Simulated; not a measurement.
Pa2+, configuration [Rn] 5f2 6d1.

All-electron calculation, non-relativistic Kohn-Sham, TPSS, spin-polarised, spherical densities, point nucleus; open shells are filled with parallel spins first (spin-orbit coupling, left out, can overturn this in heavy ions); meta-GGA in the generalised Kohn-Sham scheme; relativity is left out, which matters for an element this heavy. Program: a radial shooting solver on a logarithmic mesh with Libxc functionals.

Energy parts (Ry):
| part | energy |
|---|---|
| total | -50020.1990 |
| kinetic | 50010.0550 |
| electron-nucleus | -118582.8867 |
| Hartree | 19405.9581 |
| exchange-correlation | -853.3254 |

Orbitals (lengths in bohr, moments of r in powers of bohr; r(max) is where P^2 peaks):
orbital,occ.,eigenvalue (Ry),r(max),<r^2>,<1/r>
1s down,1,-7221.740,0.01103,0.0003687,90.46
1s up,1,-7221.740,0.01103,0.0003687,90.46
2s up,1,-1249.693,0.05970,0.005669,21.44
2s down,1,-1249.691,0.05970,0.005669,21.44
2p up,3,-1208.224,0.04623,0.004165,21.48
2p down,3,-1208.223,0.04623,0.004165,21.48
3s up,1,-314.1579,0.1615,0.03422,8.432
3s down,1,-314.1407,0.1615,0.03422,8.432
3p up,3,-293.9926,0.1513,0.03125,8.393
3p down,3,-293.9769,0.1513,0.03125,8.393
3d up,5,-256.4609,0.1181,0.02369,8.340
3d down,5,-256.4489,0.1181,0.02369,8.340
4s up,1,-79.30245,0.3527,0.1545,3.807
4s down,1,-79.29759,0.3527,0.1545,3.807
4p up,3,-70.03214,0.3496,0.1555,3.728
4p down,3,-70.02622,0.3496,0.1555,3.728
4d up,5,-52.81713,0.3375,0.1551,3.574
4d down,5,-52.80830,0.3375,0.1551,3.574
4f up,7,-29.07213,0.2877,0.1482,3.330
4f down,7,-29.05636,0.2878,0.1482,3.330
5s up,1,-17.92953,0.7309,0.6642,1.748
5s down,1,-17.86396,0.7302,0.6628,1.751
5p up,3,-14.39437,0.7545,0.7280,1.659
5p down,3,-14.32087,0.7535,0.7262,1.661
5d up,5,-8.25629,0.8140,0.9221,1.458
5d down,5,-8.16628,0.8124,0.9194,1.461
6s up,1,-3.49073,1.577,3.301,0.7463
6s down,1,-3.39293,1.577,3.318,0.7443
6p up,3,-2.50886,1.724,4.132,0.6637
6p down,3,-2.41469,1.725,4.174,0.6605
5f up,2,-1.52357,1.035,2.234,0.9701
5f down,0,-1.41392,1.033,2.270,0.9681
6d up,1,-1.11157,2.246,8.039,0.4766
6d down,0,-1.03843,2.277,8.351,0.4671

The highest occupied level is 6d up at -15.124 eV. The configuration is held as typed, so some empty levels lie below it. Summed over all electrons, <r^2> = 64.34 bohr^2, which gives a Langevin (diamagnetic) susceptibility term of -51 x 10^-6 cm^3/mol. The spin density at the nucleus is -1.164 e/bohr^3 (1s 0.000, 2s -0.086, 3s -0.388, 4s 0.274, 5s -1.508, 6s 0.544). Spin moment in Bohr magnetons: 3. The density falls to 0.001 e/bohr^3 at r = 4.04 bohr. Virial ratio -V/T = 2.00020.

The run behind this needed 0.33 s (wall time) on one thread (processor not recorded).
